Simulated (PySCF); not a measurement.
Rows and methods have been separated. Pair them.

Compound: C2H6GeSi.
SMILES: `[GeH2]([C]#C)[SiH3]`

The closed-shell ground state was solved 6 times with PySCF (density fitting, gas phase), always with PBE0, in these basis sets: 6-31G, STO-3G, aug-cc-pVDZ, cc-pVTZ, def2-SVP and pcSseg-0. Geometry: PBE0-D3(BJ)/def2-SVP; no solvent, vibrations or thermal averaging. The calculation is non-relativistic and has no spin–orbit coupling, an omission that weighs most on germanium.

```
row  total energy (Eh)  HOMO (eV)  LUMO (eV)  dipole (D)
  P         -2445.3407      -7.74       0.09        0.21
  Q         -2445.3323      -7.65       0.27        0.18
  R         -2445.7259      -7.76      -0.23        0.30
  S         -2445.8287      -7.76      -0.04        0.25
  T         -2442.8435      -8.01       0.10        0.22
  U         -2417.5913      -5.21       4.71        1.04
```

**Question.** Which basis belongs to which row?

**Answer.** P = def2-SVP, Q = 6-31G, R = aug-cc-pVDZ, S = cc-pVTZ, T = pcSseg-0, U = STO-3G. From the lowest total energy up: cc-pVTZ (221 functions) 0 eV; aug-cc-pVDZ (163 functions) +2.80 eV; def2-SVP (108 functions) +13.28 eV; 6-31G (70 functions) +13.51 eV; pcSseg-0 (68 functions) +81.23 eV; STO-3G (43 functions) +768.38 eV.

Wall time of the runs with 10 atoms in the input: PBE0/STO-3G NMR shielding, 5.8 s; PBE0/pcSseg-0 NMR shielding, 9.5 s; PBE0/6-31G NMR shielding, 11 s; PBE0/def2-SVP NMR shielding, 15 s; PBE0/aug-cc-pVDZ NMR shielding, 30 s; PBE0/cc-pVTZ NMR shielding, 48 s. They ran on one thread of Arm Neoverse N1. This isn't a like-for-like benchmark. The hosts were shared with other jobs.
